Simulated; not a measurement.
Results of a calculation; reference values are marked as such.
Species: Np15+. Configuration: [Xe] 4f14 5d10 (the NIST ground configuration).

Code: a radial shooting solver on a logarithmic mesh with Libxc functionals. Model: Dirac Kohn-Sham, LB94 model potential, spin-unpolarised, spherical densities, finite nucleus; Fermi nuclear charge, rms radius 5.7436 fm.

Energy parts (eV):
part                   energy
kinetic             966545.10
electron-nucleus  -2008475.80
Hartree             271305.00
(The LB94 potential has no energy functional, so no total or exchange-correlation energy is given.)

Orbitals (lengths in bohr, moments of r in powers of bohr; r(max) is where P^2 peaks):
orbital  occ.  eigenvalue (eV)    r(max)  <1/r>       <r^4>
1s1/2       2        -119368.8  0.007966  125.0   1.843e-07
2s1/2       2        -22630.42   0.04772  31.69  0.00002483
2p1/2       2        -21880.65   0.03389  31.73  0.00001409
2p3/2       4        -17812.59   0.04299  23.12  0.00002714
3s1/2       2        -5944.898    0.1348  11.52   0.0008813
3p1/2       2        -5594.372    0.1246  11.45   0.0007433
3p3/2       4        -4655.060    0.1425  9.174    0.001196
3d3/2       4        -4087.616    0.1095  9.081   0.0007549
3d5/2       6        -3897.913    0.1143  8.627   0.0008646
4s1/2       2        -1725.503    0.3000  4.931     0.01786
4p1/2       2        -1565.719    0.2955  4.834     0.01805
4p3/2       4        -1320.355    0.3305  4.048     0.02770
4d3/2       4        -1061.986    0.3181  3.878     0.02875
4d5/2       6        -1016.810    0.3281  3.718     0.03232
4f5/2       6        -677.7871    0.2775  3.469     0.03308
4f7/2       8        -665.7612    0.2820  3.409     0.03499
5s1/2       2        -588.0710    0.6167  2.238      0.3017
5p1/2       2        -524.4564    0.6325  2.135      0.3531
5p3/2       4        -462.4018    0.7041  1.839      0.5324
5d3/2       4        -366.7750    0.7534  1.648      0.7829
5d5/2       6        -357.0059    0.7754  1.592      0.8683

The highest occupied level is 5d5/2 at -357.01 eV. For comparison, the ionisation energy in NIST's Atomic Spectra Database is 355 eV (theoretical). In exact Kohn-Sham theory the highest level is minus the ionisation energy; the functional's error, spin-orbit coupling or QED terms that a run lacks, the filling of open shells and the uncertainty of a tabulated value can all part the two. The density falls to 0.001 e/bohr^3 at r = 1.97 bohr. The electron density at the nucleus is 6.76e+06 e/bohr^3. Summed over all electrons, <r^2> = 16.83 bohr^2, which gives a Langevin (diamagnetic) susceptibility term of -13.3 x 10^-6 cm^3/mol.

Run time: the run behind this took 0.31 s of wall time on one thread (processor not recorded).
